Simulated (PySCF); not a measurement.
A series of related molecules.

All values: wB97X-D/def2-SVPD (PySCF) at PBE0-D3(BJ)/def2-SVP geometries, gas phase, one conformer each. Core orbitals are frozen in the response; Δα² is half the sum of the squared differences of the principal polarisabilities.

Problem. Rank by HOMO–LUMO gap, lowest first.
A. `CN(C)Bc1cccs1`
B. `CN(C)BO[Si](C)(C)C`
C. `COCBN(C)C`
D. `CC#CBN(C)C`
E. `BN(C)C`

Solution. A (9.06 eV), D (10.03 eV), B (10.48 eV), C (10.98 eV), E (11.40 eV).

Problem. Rank by polarisability anisotropy Δα, lowest first.
A. `[CH3:1][N:2]([CH3:3])[BH:4][O:5][Si:6]([CH3:7])([CH3:8])[CH3:9]` with N2–B4–O5–Si6 180°
B. `BN(C)C`
C. `[CH3:1][O:2][CH2:3][BH:4][N:5]([CH3:6])[CH3:7]` with C1–O2–C3–B4 -179°, O2–C3–B4–N5 0°
D. `CN(BC#CC)C`
E. `[CH3:1][N:2]([CH3:3])[BH:4][c:5]1[cH:6][cH:7][cH:8][s:9]1` with N2–B4–C5–C6 -26°

Solution. B (2.44 Å³), A (3.81 Å³), C (4.17 Å³), D (8.53 Å³), E (9.71 Å³).

Problem. Rank by HOMO energy, highest first.
A. `CC#CBN(C)C`
B. `CN(C)BO[Si](C)(C)C`
C. `CN(C)Bc1cccs1`
D. `COCBN(C)C`
E. `BN(C)C`

Solution. C (-8.32 eV), B (-8.50 eV), A (-8.68 eV), D (-8.94 eV), E (-9.30 eV).

All values together:

```tsv
SMILES	change	formula	μ (D)	HOMO (eV)	LUMO (eV)	α (Å³)	Δα (Å³)	electrons	α per electron (Å³)	ΔSCF removal energy (eV)
BN(C)C	parent	C2H8BN	1.93	-9.30	2.10	7.52	2.44	32	0.235	9.57
CC#CBN(C)C	H on B replaced by propynyl	C5H10BN	1.53	-8.68	1.34	13.04	8.53	52	0.251	8.77
CN(C)BO[Si](C)(C)C	H on B replaced by OSiMe3	C5H16BNOSi	0.13	-8.50	1.98	16.79	3.81	80	0.210	8.58
COCBN(C)C	H on B replaced by CH2OCH3	C4H12BNO	0.32	-8.94	2.04	11.87	4.17	56	0.212	9.05
CN(C)Bc1cccs1	H on B replaced by 2-thienyl	C6H10BNS	1.96	-8.32	0.74	16.89	9.71	74	0.228	8.33
```

Conformers: `[CH3:1][N:2]([CH3:3])[BH:4][O:5][Si:6]([CH3:7])([CH3:8])[CH3:9]` with N2–B4–O5–Si6 180°; `[CH3:1][O:2][CH2:3][BH:4][N:5]([CH3:6])[CH3:7]` with C1–O2–C3–B4 -179°, O2–C3–B4–N5 0°; `[CH3:1][N:2]([CH3:3])[BH:4][c:5]1[cH:6][cH:7][cH:8][s:9]1` with N2–B4–C5–C6 -26°.

Problem. Give the shifts from the parent, `BN(C)C`.

Solution. 
| SMILES | change in μ (D) | change in HOMO (eV) | change in LUMO (eV) | change in mean α (Å³) | change in ionisation energy (eV) |
| --- | --- | --- | --- | --- | --- |
| CC#CBN(C)C | -0.40 | +0.62 | -0.76 | +5.52 | -0.80 |
| CN(C)BO[Si](C)(C)C | -1.80 | +0.80 | -0.12 | +9.27 | -0.99 |
| COCBN(C)C | -1.61 | +0.36 | -0.06 | +4.35 | -0.52 |
| CN(C)Bc1cccs1 | +0.03 | +0.98 | -1.36 | +9.37 | -1.24 |

Problem. By how much does the ΔSCF value exceed −ε(HOMO) over the species that have both?

Solution. By 0.01 to 0.27 eV, 0.11 eV on average, over 5 species.

Run times: 5 timed runs behind this (TDDFT wB97X-D/def2-SVPD; inputs of 12 to 25 atoms) needed 36 s to 8.8 min of wall time each (median 3.9 min), on one thread of various Arm Neoverse and Intel Xeon processors. The hosts were shared, so the times are rough.
